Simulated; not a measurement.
Geometry optimisation, UKS PBE0-D4/cc-pVDZ.

Input:

```yaml
crystal:
  periodic: [false, false, false]
  atoms:
    - { symbol: H, position_ang: [0.28083, 0.248259, 0.863599] }
    - { symbol: C, position_ang: [0.811775, -1.184173, -0.952062] }
    - { symbol: C, position_ang: [1.059302, -2.370141, -0.865031] }
    - { symbol: Si, position_ang: [-0.592804, 1.35159, 0.54163] }
    - { symbol: F, position_ang: [-0.205913, 2.684354, 1.383544] }
    - { symbol: F, position_ang: [-0.473906, 1.700056, -1.042409] }
    - { symbol: F, position_ang: [-2.141683, 0.993397, 0.862774] }
    - { symbol: H, position_ang: [1.262299, -3.423343, -0.792047] }
magnetization:
  spin_polarized: true
  initial_magnetization: 1
basis:
  gaussian: { orbitals: cc-pVDZ }
hamiltonian:
  xc: pbe0
  dispersion: d4
relax:
  f_tol: 0.03
  max_steps: 50
```

Command:

```bash
$ dft run input.yaml --threads 4 --pin off --max-ram 5120MiB --backend cpu --events-out ev --progress --plain --runs-dir out
```

Problem. Where does it end, and by what steps?

Solution. It converged. The force dipped under the threshold on the way, but the program's further checks kept it going. After 29 steps the energy has fallen by 0.104 eV; H8 moved furthest, 1.54 Å.

```csv
step,energy less start (eV),largest force component (eV/Å),accepted
0,0.0000,0.580,yes
2,-0.0319,1.035,yes
4,-0.0636,0.535,yes
6,-0.0722,0.035,yes
8,-0.0746,0.344,yes
10,-0.0828,0.149,yes
12,-0.0887,0.269,yes
14,-0.0962,0.209,yes
16,-0.0942,0.696,no
18,-0.0997,0.110,yes
20,-0.1010,0.090,yes
22,-0.1022,0.146,yes
24,-0.1032,0.030,yes
26,-0.1034,0.126,no
28,-0.1037,0.092,no
29,-0.1039,0.014,yes
```

```xyz
8
Properties=species:S:1:pos:R:3
H 0.973 0.676 1.134
C 1.157 -1.076 -1.511
C 0.565 -1.895 -0.839
Si -0.302 1.089 0.530
F -0.892 2.385 1.311
F -0.128 1.523 -1.025
F -1.433 -0.072 0.637
H 0.061 -2.630 -0.238
```

Whether the end is a true minimum wasn't checked by a vibrational analysis.

The run took 110 s on 4 threads of Arm Neoverse N1 (shared host), peak memory 0.29 GiB.
